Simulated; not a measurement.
Results of a calculation; reference values are marked as such.
Cl4+, 13 electrons, occupied as [Ne] 3s2 3p1 (the NIST ground configuration). Level of theory: Dirac Kohn-Sham, LDA (Slater exchange, Perdew-Wang correlation), spin-unpolarised, spherical densities, point nucleus; open shells are shared between the two j in proportion to 2j + 1 (a radial shooting solver on a logarithmic mesh with Libxc functionals).

Normalised radial functions P(r) = r R(r) (large component), r in bohr:

r,2s1/2,3s1/2,3p3/2
0.009589,0.3152,0.1183,0.0049
0.01363,0.4159,0.1561,0.0096
0.01939,0.5312,0.1992,0.0185
0.02757,0.6462,0.2419,0.0348
0.0392,0.7282,0.2717,0.0639
0.05574,0.7214,0.2669,0.1126
0.07925,0.5504,0.1983,0.1878
0.1127,0.1507,0.0414,0.2898
0.1602,-0.4655,-0.1945,0.4000
0.2278,-1.1315,-0.4280,0.4662
0.324,-1.5388,-0.4978,0.4040
0.4606,-1.4402,-0.2489,0.1391
0.655,-0.9210,0.2942,-0.3070
0.9314,-0.3714,0.8245,-0.7486
1.324,-0.0820,0.9453,-0.9044
1.883,-0.0079,0.6041,-0.6596
2.677,-0.0002,0.2004,-0.2694
3.807,0.0000,0.0284,-0.0516

2s1/2: eigenvalue -315.33 eV, 1 radial node at r = 0.124 bohr, <r> = 0.444 bohr, 90 % of the charge inside 0.695 bohr. 3s1/2: eigenvalue -73.796 eV, 2 radial nodes at r = 0.121, 0.550 bohr, <r> = 1.35 bohr, 90 % of the charge inside 1.99 bohr. 3p3/2: eigenvalue -59.616 eV, 1 radial node at r = 0.520 bohr, <r> = 1.44 bohr, 90 % of the charge inside 2.17 bohr.

Run time: the run behind this needed 0.09 s (wall time) on one thread of Arm Neoverse N1. The host was shared with other jobs.
